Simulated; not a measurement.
PBE against PBE0 for AlF2(OH), multiplicity 1. Each level is taken at its own relaxed geometries (where no basis is named, def2-TZVP; correlated levels with the program's default frozen cores; DFT functionals carry a dispersion term only where D3 is named).

The structure compared is the lowest at PBE0 among those that both levels reach and that pass the checks made (modes over 15 cm⁻¹, clear bonding, no singlet with degenerate open orbitals and, where defined, T1 under 0.022 for singlets or 0.03 for open shells and <S²> within 0.1 of the pure value). Its geometry at PBE0:

```xyz
5

Al     0.0930     0.4397     0.1248
F      1.7276     0.4719     0.2266
F     -0.7370     1.8083     0.4496
O     -0.7515    -0.9429    -0.2990
H     -0.3320    -1.7770    -0.5021
```
Charge 0, spin multiplicity 1.

| quantity | PBE | PBE0 | MP2 | PBE − PBE0 |
|---|---|---|---|---|
| mean F–Al bond (Å) | 1.654 | 1.636 | 1.643 | +0.018 |
| mean O–Al bond (Å) | 1.694 | 1.675 | 1.684 | +0.020 |
| mean O–H bond (Å) | 0.967 | 0.956 | 0.960 | +0.012 |
| highest mode (cm⁻¹) | 3800 | 3968 | 3922 | -168 |
| harmonic zero-point energy (kcal/mol) | 11.49 | 11.92 | 11.84 | -0.43 |

The ab initio and DFT runs are restricted. MP2 started from a stationary point reached with PBE/def2-TZVP. Only some starts were tried; other isomers or loose complexes may lie lower. Modes are matched by rank, not by symmetry. 

PBE0 is itself an approximate functional, so these are differences between two approximations. Differences are taken before rounding.
Bonds are judged by distance (1.2 times the sum of covalent radii, 1.32 for bridging hydrogen, 1.5 where pieces are held stiffly; atoms across a flat four-ring of two O, N, S or halogen bridges, and doubly bridged s-block atoms, are not joined).
